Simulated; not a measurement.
The bismuth ion Bi3+, 80 electrons, occupied as [Hg] (the NIST ground configuration). Method: Dirac Kohn-Sham, Wu-Cohen GGA, spin-unpolarised, spherical densities, point nucleus; computed with a radial shooting solver on a logarithmic mesh with Libxc functionals.

Radial electron density D(r) = 4 pi r^2 rho(r):

r (bohr)   D(r) (e/bohr)
0.0006044          6.535
0.0008192          10.22
0.001101           15.62
0.001493           23.73
0.002023           35.21
0.00272            50.20
0.003686           69.31
0.004996           90.48
0.006716           109.3
0.009103           121.2
0.01234            121.0
0.01672            112.2
0.02248            108.8
0.03046            124.9
0.04129            150.9
0.05551            152.7
0.07523            128.8
0.102              130.6
0.1371             147.8
0.1858             113.0
0.2518             84.66
0.3385             99.89
0.4588             73.80
0.6218             36.03
0.8359             26.35
1.133              17.75
1.535              8.069
2.064              2.886
2.798             0.6479
3.792            0.06696
5.098           0.002301

D(r) has 4 maxima, at r = 0.0105, 0.0488, 0.135, 0.347 bohr, and minima at 0.0209, 0.0862, 0.246 bohr, inside which lie 2.04, 10.99, 30.10 electrons.

Timing: the calculation behind this took 0.18 s of wall time on one thread (processor not recorded).
